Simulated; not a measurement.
**Nudged elastic band run: F4HSi**

Input file:

```yaml
crystal:
  periodic: [false, false, false]
  atoms:
    - { symbol: Si, position_ang: [0.01071, 0.0, -0.179365] }
    - { symbol: F, position_ang: [0.063798, 0.0, 1.432765] }
    - { symbol: F, position_ang: [1.512597, 0.0, -0.765619] }
    - { symbol: F, position_ang: [-0.766692, 1.3163, -0.691028] }
    - { symbol: F, position_ang: [-0.766692, -1.3163, -0.691028] }
    - { symbol: H, position_ang: [-0.052121, 0.0, 4.205774] }
magnetization:
  spin_polarized: true
  initial_magnetization: 1
basis:
  gaussian: { orbitals: cc-pVDZ }
hamiltonian:
  xc: b3lyp
  dispersion: d4
neb:
  order_check: false
  images: 9
  f_tol: 0.05
  max_iterations: 60
  final_atoms:
    - { symbol: Si, position_ang: [-0.00293462, 0.0, -0.28574071] }
    - { symbol: F, position_ang: [0.00842641, 0.0, 2.68042426] }
    - { symbol: F, position_ang: [1.51662985, 0.0, -0.90635581] }
    - { symbol: F, position_ang: [-0.76806447, 1.319039, -0.89327647] }
    - { symbol: F, position_ang: [-0.76806447, -1.319039, -0.89327647] }
    - { symbol: H, position_ang: [0.01560731, 0.0, 3.6097242] }
  initial_path:
    images:
      - { positions_ang: [[0.01071, 0.0, -0.179365], [0.063798, 0.0, 1.432765], [1.512597, 0.0, -0.765619], [-0.766692, 1.3163, -0.691028], [-0.766692, -1.3163, -0.691028], [-0.052121, 0.0, 4.205774]] }
      - { positions_ang: [[0.00807244, 0.0, -0.14349068], [0.05219496, 0.0, 1.51420961], [1.50898358, 0.0, -0.71973912], [-0.76410309, 1.31252, -0.65804758], [-0.76410309, -1.31252, -0.65804758], [-0.0394448, 0.0, 3.97661435]] }
      - { positions_ang: [[0.00543487, 0.0, -0.10761636], [0.04059193, 0.0, 1.59565422], [1.50537016, 0.0, -0.67385924], [-0.76151418, 1.30874, -0.62506716], [-0.76151418, -1.30874, -0.62506716], [-0.0267686, 0.0, 3.7474547]] }
      - { positions_ang: [[0.00279731, 0.0, -0.07174204], [0.02898889, 0.0, 1.67709883], [1.50175674, 0.0, -0.62797936], [-0.75892527, 1.30496, -0.59208674], [-0.75892527, -1.30496, -0.59208674], [-0.01409241, 0.0, 3.51829505]] }
      - { positions_ang: [[0.00015975, 0.0, -0.03586773], [0.01738586, 0.0, 1.75854344], [1.49814332, 0.0, -0.58209948], [-0.75633636, 1.30118, -0.55910632], [-0.75633636, -1.30118, -0.55910632], [-0.00141621, 0.0, 3.2891354]] }
      - { positions_ang: [[-0.00247782, 0.0, 6.59e-06], [0.00578282, 0.0, 1.83998805], [1.4945299, 0.0, -0.53621959], [-0.75374745, 1.2974, -0.5261259], [-0.75374745, -1.2974, -0.5261259], [0.01125999, 0.0, 3.05997575]] }
      - { positions_ang: [[-0.00256918, 0.0, -0.05714287], [0.00631154, 0.0, 2.00807529], [1.49894989, 0.0, -0.61024684], [-0.75661085, 1.3017278, -0.59955601], [-0.75661085, -1.3017278, -0.59955601], [0.01212945, 0.0, 3.16992544]] }
      - { positions_ang: [[-0.00266054, 0.0, -0.11429233], [0.00684026, 0.0, 2.17616253], [1.50336988, 0.0, -0.68427408], [-0.75947426, 1.3060556, -0.67298613], [-0.75947426, -1.3060556, -0.67298613], [0.01299892, 0.0, 3.27987513]] }
      - { positions_ang: [[-0.0027519, 0.0, -0.17144179], [0.00736898, 0.0, 2.34424978], [1.50778987, 0.0, -0.75830132], [-0.76233766, 1.3103834, -0.74641624], [-0.76233766, -1.3103834, -0.74641624], [0.01386838, 0.0, 3.38982482]] }
      - { positions_ang: [[-0.00284326, 0.0, -0.22859125], [0.0078977, 0.0, 2.51233702], [1.51220986, 0.0, -0.83232857], [-0.76520107, 1.3147112, -0.81984636], [-0.76520107, -1.3147112, -0.81984636], [0.01473785, 0.0, 3.49977451]] }
      - { positions_ang: [[-0.00293462, 0.0, -0.28574071], [0.00842641, 0.0, 2.68042426], [1.51662985, 0.0, -0.90635581], [-0.76806447, 1.319039, -0.89327647], [-0.76806447, -1.319039, -0.89327647], [0.01560731, 0.0, 3.6097242]] }
```

Launched with:

```bash
$ dft run input.yaml --threads 2 --pin off --max-ram 3072MiB --backend cpu --events-out ev --progress --plain --runs-dir out
```

Output, in part (warnings, iteration lines, the closing report on the highest movable image, with atoms numbered from 0):

```
NEB end point (image 0): max|allowed force component| = 1.799e-2 eV/Å (the criterion of neb.relax_end_points is 1.000e-2)
NEB end point (image 10): max|allowed force component| = 2.212e-2 eV/Å (the criterion of neb.relax_end_points is 1.000e-2)
NEB iter   1: max|band force component| = 4.448e0 eV/Å  barrier→ = 1.6428 eV  barrier← = 1.0109 eV  Δτ_max = 0.0717 Å  (312 SCF iters)
NEB iter   2: max|band force component| = 3.216e0 eV/Å  barrier→ = 1.5151 eV  barrier← = 0.8832 eV  Δτ_max = 0.1285 Å  (278 SCF iters)
NEB iter   3: max|band force component| = 1.255e1 eV/Å  barrier→ = 1.5055 eV  barrier← = 0.8736 eV  Δτ_max = 0.0642 Å  (279 SCF iters)
NEB iter   4: max|band force component| = 2.444e0 eV/Å  barrier→ = 1.3636 eV  barrier← = 0.7317 eV  Δτ_max = 0.0269 Å  (251 SCF iters)
NEB iter   5: max|band force component| = 8.086e-1 eV/Å  barrier→ = 1.3251 eV  barrier← = 0.6931 eV  Δτ_max = 0.0157 Å  (241 SCF iters)
NEB iter   6: max|band force component| = 3.401e0 eV/Å  barrier→ = 1.3109 eV  barrier← = 0.6790 eV  CI = image 5  Δτ_max = 0.1199 Å  (230 SCF iters)
NEB iter   7: max|band force component| = 1.032e0 eV/Å  barrier→ = 1.5504 eV  barrier← = 0.9185 eV  CI = image 5  Δτ_max = 0.0377 Å  (247 SCF iters)
NEB iter   8: max|band force component| = 2.288e-1 eV/Å  barrier→ = 1.5425 eV  barrier← = 0.9106 eV  CI = image 5  Δτ_max = 0.0044 Å  (236 SCF iters)
NEB iter   9: max|band force component| = 2.105e-2 eV/Å  barrier→ = 1.5425 eV  barrier← = 0.9106 eV  CI = image 5  Δτ_max = 0.0000 Å  (464 SCF iters)
Total energy: -18764.04264694 eV, -689.5658485501 hartree
Atom 0 at    -0.002657     0.000000     0.013743 Å, force     0.000230     0.000000    -0.018215 eV/Å
Atom 1 at     0.005367    -0.000000     1.931610 Å, force     0.001116     0.000000    -0.005262 eV/Å
Atom 2 at     1.520443    -0.000000    -0.577866 Å, force    -0.008762    -0.000000     0.005252 eV/Å
Atom 3 at    -0.767103     1.321172    -0.569368 Å, force     0.003843    -0.008428     0.003989 eV/Å
Atom 4 at    -0.767103    -1.321173    -0.569368 Å, force     0.003843     0.008428     0.003989 eV/Å
Atom 5 at     0.012653    -0.000000     3.082749 Å, force    -0.000270     0.000000     0.010248 eV/Å
Dipole moment:     0.001841     0.000000     0.423927 e Å
```

It converged. A vibrational analysis at the climbing image gives 3 clearly imaginary modes (1249i, 73i, 73i cm⁻¹): a point of higher order. A lower path may pass nearby, or the ends, which weren't checked, may share the extra mode.

Final band (atoms are numbered from 1 in the order of the input):

```tsv
image	path coordinate (Å)	energy (eV)	Si1–F2 (Å)	F2–H6 (Å)
0	0.00	0.00	1.61	2.78
1	0.28	0.01	1.61	2.49
2	0.55	0.04	1.61	2.19
3	0.83	0.16	1.61	1.89
4	1.11	0.62	1.67	1.53
5	1.38	1.54	1.92	1.15
6	1.62	1.08	2.19	0.95
7	1.85	0.83	2.39	0.93
8	2.08	0.70	2.58	0.93
9	2.31	0.64	2.77	0.93
10	2.54	0.63	2.97	0.93
```

Run time: 120 s on 2 threads of Intel(R) Xeon(R) 6975P-C (Granite Rapids), with other jobs on the host, peak memory 0.23 GiB.
